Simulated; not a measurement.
Which isomer of C4H11Sb gives these data?

These gas-phase data were calculated for one isomer of C4H11Sb at r2SCAN-D4/def2-SVP (harmonic, unscaled wavenumbers; equilibrium rotational constants with average atomic masses):

```
rotational constants            : 3.57, 1.887, 1.688 GHz
all wavenumbers above 1500 cm⁻¹ : 3162, 3162, 3161, 3160, 3120, 3101, 3099, 3040, 3040, 3037, 3017
```

Candidates:

(1) `[CH3][SbH][CH](C)C`, a singlet
(2) `CC[CH2][SbH][CH3]`, a singlet
(3) `C[CH2][Sb]([CH3])[CH3]`, a singlet

Q: Assign the data to one candidate and say why.

A: Candidate (3). 11 modes lie between 2750 and 3290 cm⁻¹, one for each C–H bond, while (1) has 10, (2) has 10.

The same quantities for all candidates:

```
     rotational constants (GHz)                                       wavenumbers above 1500 cm⁻¹  E above the lowest, r2SCAN-D4/def2-SVP (kcal/mol)
(1)         3.964, 1.781, 1.398  3172, 3168, 3117, 3114, 3089, 3087, 3050, 3047, 3006, 3004, 1910                                                2.8
(2)         4.124, 1.575, 1.325  3174, 3169, 3126, 3114, 3107, 3057, 3048, 3042, 3019, 3008, 1916                                                2.9
(3)          3.57, 1.887, 1.688  3162, 3162, 3161, 3160, 3120, 3101, 3099, 3040, 3040, 3037, 3017                                                0.0
```

Harmonic stretches to hydrogen usually lie a few per cent above observed fundamentals. Each candidate is one conformer. Atoms past krypton carry core potentials. Programs: an electronic-structure code.

Timing: 6 timed runs behind this (inputs of 16 atoms) took 39 s to 4.8 min of wall time each (median 2.7 min), on 2 threads of Arm Neoverse V2. Launch command: `dft run input.yaml --threads 2 --pin off --max-ram 4350MiB --events-out events.jsonl --progress --plain --runs-dir runs`. The hosts were shared, and the program was a development build.
